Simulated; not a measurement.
Reactions of `CC#CCCC`.

Computed with an electronic-structure code on PBE0-D4/def2-TZVP structures; ΔE is electronic, products minus reactants. CCSD(T)/CBS is the MP2 limit (def2-TZVPP, def2-QZVPP) plus CCSD(T) − MP2 in def2-TZVPP, frozen cores. This one scheme is used for every species. DFT in def2-TZVPP. B3LYP here is the variant with VWN-RPA as its local correlation; programs differ in this. Triplets are unrestricted, without spin–orbit coupling. For Ge outer-core shells are correlated without core-valence functions, which leaves a few kJ/mol of doubt a bond. Scalar relativity is left out up to krypton. One conformer a species, not always the lowest.

| reaction | HF/CBS(def2) (eV) | B3LYP-D4 (eV) | CCSD/CBS(def2) (eV) | CCSD(T)/CBS(def2) (eV) |
| --- | --- | --- | --- | --- |
| `CC#CCCC` + H–F → `CC#CCF` + `CC` | 0.34 | 0.45 | 0.63 | 0.65 |
| `CC#CCCC` + `CCCC` → `CCCC#CCCCC` + CH₄ | 0.00 | -0.10 | -0.09 | -0.11 |
| `CC#CCCC` → `CCC#CCC` | -0.01 | 0.02 | 0.02 | 0.03 |
| `CC#CCCC` → `C#CCCC` + `[CH2]` (triplet) | 3.21 | 4.68 | 4.59 | 4.70 |
| `CC#CCCC` → `C1CC1C1CC1` | 0.50 | 0.38 | 0.30 | 0.30 |
| `CC#CCCC` + H₂ → `C#CCCC` + CH₄ | -0.67 | -0.49 | -0.54 | -0.51 |
| `CC#CCCC` + `CC(C)C` → `CCCCC(C)C` + `C#CC` | 0.29 | 0.28 | 0.20 | 0.19 |
| `CC#CCCC` + H₂ → `CC#CC` + `CC` | -0.87 | -0.66 | -0.65 | -0.60 |
| `CC#CCCC` + `C=CC(C)=O` → `C=C(C)C(C)=O` + `CC#CCC` | -0.12 | -0.16 | -0.14 | -0.14 |
| `CC#CCCC` + `[OH][GeH3]` → `CC#C[O][GeH3]` + `CCC` | 0.60 | 0.58 | 0.73 | 0.73 |

Largest T1 diagnostic: 0.014, for `C=CC(C)=O`.

Wall-clock times of runs on species here (2 to 25 atoms): PBE0-D4/def2-TZVPP single point (22 runs), 0.05 to 7.5 s each on 2 to 4 threads, plus one NVIDIA H100 GPU for 5 of the runs; PBE0-D4/def2-TZVP vibrational analysis (18 runs), 0.15 s to 4.5 min each on 2 to 4 threads, plus one NVIDIA H100 GPU for 3 of the runs. They ran on various AMD EPYC, Arm Neoverse and Intel Xeon processors (where recorded). Some hosts and some GPUs were shared, so the times are rough. The program was a development build.
